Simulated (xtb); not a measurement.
xtb input (GFN2-xTB):

```bash
xtb mol.xyz --gfn 2 --ohess tight --chrg 1 --uhf 1
```
mol.xyz:
```
7

Mo    -0.03175014     0.02911960    -0.01308099
H     -1.20762010    -0.76724900     0.93826140
H     -0.30978381     1.49548728     0.81924697
H      0.24381235    -1.44789115    -0.80392286
H     -1.20282417     0.42075115    -1.14931293
H      1.18963169    -0.46660833     1.14371299
H      1.20617798     0.78271310    -0.92037800
```

Output:

```
           -------------------------------------------------
          |                Calculation Setup                |
           -------------------------------------------------

           -------------------------------------------------
          |                 G F N 2 - x T B                 |
           -------------------------------------------------

        Reference                      10.1021/acs.jctc.8b01176
      * Hamiltonian:
        H0-scaling (s, p, d)           1.850000    2.230000    2.230000
        zeta-weighting                 0.500000
      * Dispersion:
        s8                             2.700000
        a1                             0.520000
        a2                             5.000000
        s9                             5.000000
      * Repulsion:
        kExp                           1.500000    1.000000
        rExp                           1.000000
      * Coulomb:
        alpha                          2.000000
        third order                    shell-resolved
        anisotropic                    true
        a3                             3.000000
        a5                             4.000000
        cn-shift                       1.200000
        cn-exp                         4.000000
        max-rad                        5.000000

          ...................................................
          :                      SETUP                      :
          :.................................................:
          :  # basis functions                  16          :
          :  # atomic orbitals                  15          :
          :  # shells                            9          :
          :  # electrons                        11          :
          :  max. iterations                   250          :
          :  Hamiltonian                  GFN2-xTB          :
          :  restarted?                      false          :
          :  GBSA solvation                  false          :
          :  PC potential                    false          :
          :  electronic temp.          300.0000000     K    :
          :  accuracy                    1.0000000          :
          :  -> integral cutoff          0.2500000E+02      :
          :  -> integral neglect         0.1000000E-07      :
          :  -> SCF convergence          0.1000000E-05 Eh   :
          :  -> wf. convergence          0.1000000E-03 e    :
          :  Broyden damping             0.4000000          :
          :  net charge                          1          :
          :  unpaired electrons                  1          :
          ...................................................

 iter      E             dE          RMSdq      gap      omega  full diag
   1     -4.6913474 -0.469135E+01  0.823E+00    1.60       0.0  T
   2     -4.6859110  0.543648E-02  0.643E+00    1.53       1.0  T
   3     -4.5978585  0.880525E-01  0.159E+01    1.00       1.0  T
   4     -4.5938384  0.402004E-02  0.148E+01    0.82       1.0  T
   5     -4.6778777 -0.840393E-01  0.664E+00    1.13       1.0  T
   6     -4.6775112  0.366531E-03  0.654E+00    1.17       1.0  T
[...]
           -------------------------------------------------
          |                Geometry Summary                 |
           -------------------------------------------------

      molecular mass/u    :      102.0074330
   center of mass at/Å    :       -0.1631607       0.2043455       0.0541869
  moments of inertia/u·Å² :        0.9652741E+01   0.1293934E+02   0.1322787E+02
rotational constants/cm⁻¹ :        0.1746409E+01   0.1302820E+01   0.1274403E+01

 * 4 selected distances

     #   Z          #   Z                                           value/Å
     1  42 Mo       2   1 H                                       1.7197488 (max)
     1  42 Mo       3   1 H                                       1.6249903 (min)
     1  42 Mo       5   1 H                                       1.7197154
     1  42 Mo       7   1 H                                       1.7089568

 * 1 distinct bonds (by element types)

   Z      Z             #   av. dist./Å        max./Å        min./Å
   1 H   42 Mo          4     1.6933528     1.7197488     1.6249903

           -------------------------------------------------
          |               Frequency Printout                |
           -------------------------------------------------
 projected vibrational frequencies (cm⁻¹)
eigval :       -0.00    -0.00    -0.00     0.00     0.00     0.00
eigval :      306.28   446.14   468.81   605.36   766.36   810.42
eigval :      884.48   900.22  1047.96  1145.08  1466.09  1523.33
eigval :     1560.07  1705.77  1898.89
 reduced masses (amu)
   1:  3.56   2: 37.95   3: 90.19   4: 57.17   5: 80.61   6:  5.02   7:  1.02   8:  3.45
   9:  2.23  10:  4.87  11:  2.76  12:  1.07  13:  2.47  14:  3.06  15:  1.05  16:  1.04
  17:  1.08  18:  1.92  19:  1.98  20:  1.77  21:  1.77
 IR intensities (km·mol⁻¹)
   1:  1.29   2: 17.29   3:  9.64   4: 24.81   5:  3.51   6: 32.42   7:  0.27   8: 82.96
   9:  6.42  10: 25.56  11:  6.83  12:545.90  13: 49.41  14: 17.93  15: 20.59  16: 33.33
  17: 13.52  18: 31.47  19: 96.55  20:388.06  21: 17.35
 Raman intensities (Ä⁴*amu⁻¹)
   1:  0.00   2:  0.00   3:  0.00   4:  0.00   5:  0.00   6:  0.00   7:  0.00   8:  0.00
   9:  0.00  10:  0.00  11:  0.00  12:  0.00  13:  0.00  14:  0.00  15:  0.00  16:  0.00
  17:  0.00  18:  0.00  19:  0.00  20:  0.00  21:  0.00
 output can be read by thermo (or use thermo option).
Molecule has the following symmetry elements: (sigma)
It seems to be the Cs point group
Note: The following floating-point exceptions are signalling: IEEE_DENORMAL
normal termination of xtb
 writing <g98.out> molden fake output.
 recommended (thermochemical) frequency scaling factor: 1.0
           -------------------------------------------------
          |             Thermodynamic Functions             |
           -------------------------------------------------

cs  symmetry found (for desy threshold:  0.10E+00) used in thermo

          ...................................................
          :                      SETUP                      :
          :.................................................:
          :  # frequencies                          15      :
          :  # imaginary freq.                       0      :
          :  linear?                             false      :
          :  only rotor calc.                    false      :
          :  symmetry                               cs      :
          :  rotational number                       1      :
          :  scaling factor                  1.0000000      :
          :  rotor cutoff                   50.0000000 cm⁻¹ :
          :  imag. cutoff                  -20.0000000 cm⁻¹ :
          :.................................................:

    mode    ω/cm⁻¹     T·S(HO)/kcal·mol⁻¹    T·S(FR)/kcal·mol⁻¹   T·S(vib)
   ------------------------------------------------------------------------
   ------------------------------------------------------------------------

   temp. (K)  partition function   enthalpy   heat capacity  entropy
                                   cal/mol     cal/K/mol   cal/K/mol   J/K/mol
 298.15  VIB   1.88                  896.368      8.572      4.265
         ROT  0.311E+04              888.752      2.981     18.960
         INT  0.585E+04             1785.120     11.553     23.225
         TR   0.997E+27             1481.254      4.968     39.759
         TOT                        3266.3742    16.5209    62.9839   263.5245

       T/K    H(0)-H(T)+PV         H(T)/Eh          T*S/Eh         G(T)/Eh
   ------------------------------------------------------------------------
    298.15    0.520530E-02    0.405973E-01    0.299257E-01    0.106716E-01
   ------------------------------------------------------------------------

         :::::::::::::::::::::::::::::::::::::::::::::::::::::
         ::                  THERMODYNAMIC                  ::
         :::::::::::::::::::::::::::::::::::::::::::::::::::::
         :: total free energy          -4.698289200344 Eh   ::
         ::.................................................::
         :: total energy               -4.708960780331 Eh   ::
         :: zero point energy           0.035391952431 Eh   ::
         :: G(RRHO) w/o ZPVE           -0.024720372443 Eh   ::
         :: G(RRHO) contrib.            0.010671579987 Eh   ::
         :::::::::::::::::::::::::::::::::::::::::::::::::::::

optimized geometry written to: xtbopt.xyz

           -------------------------------------------------
          | TOTAL ENERGY               -4.708960780331 Eh   |
          | TOTAL ENTHALPY             -4.668363529307 Eh   |
          | TOTAL FREE ENERGY          -4.698289200344 Eh   |
          | GRADIENT NORM               0.000084433492 Eh/α |
          | HOMO-LUMO GAP               0.602653899087 eV   |
           -------------------------------------------------

------------------------------------------------------------------------
------------------------------------------------------------------------
 total:
 SCF:
 ANC optimizer:
 analytical hessian:
```
